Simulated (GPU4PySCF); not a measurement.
Al2(mu-OH)2(OMe)4 (C₄H₁₄Al₂O₆), SMILES C[O][Al]([OH])[O]C.C[O][Al]([OH])[O]C (of the two monomers; the molecule is their bridged dimer), neutral, multiplicity 1.

Coordinates come from a ωB97X-D3(BJ)/def2-TZVP optimisation. The isomer is the one that the SMILES or the coordinates give; other isomers of the formula were not compared. Other conformers were not sampled.

Method: PBE/def2-TZVPD in GPU4PySCF.

The molecule is in vacuum.

```
Quantity                                                                                                           Value
---------------------------------------------------------------------------------------------  -------------------------
total energy                                                                                         -1096.72370 hartree
highest occupied level                                                                                          -6.03 eV
lowest empty level                                                                                              -1.38 eV
orbital gap                                                                                                      4.65 eV
dipole moment                                                                                                     0.02 D
quadrupole, principal values (traceless, Buckingham form, about the centre of nuclear charge)   -11.80, -2.83, 14.63 D·Å
mean static polarisability                                                                        123.2 bohr³ (18.25 Å³)
polarisability, principal values                                                               103.2, 127.3, 139.0 bohr³
```
